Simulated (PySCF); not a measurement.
Electron correlation in Rn⁺ (radon, charge +1)

[Xe] 4f14 5d10 6s2 6p5, 2P determinant. Computed with PySCF 2.14 in aug-cc-pwCVTZ-PP with ECP60MDF (8s7p6d4f1g, 96 functions), with scalar relativity through the core potential. Frozen: 5s2 5p6 5d10; 7 electrons correlated.

```
  level  correlation energy (mhartree)
   CCSD                        -125.57
    (T)                          -3.52
CCSD(T)                        -129.09
```

Diagnostics: T1 = 0.0056, D1 = 0.0153, largest double amplitude 0.029.

Spin-orbit coupling, absent here, splits the open shell strongly.

Cost of the coupled-cluster step: about 40 core-seconds, for 7 correlated electrons.
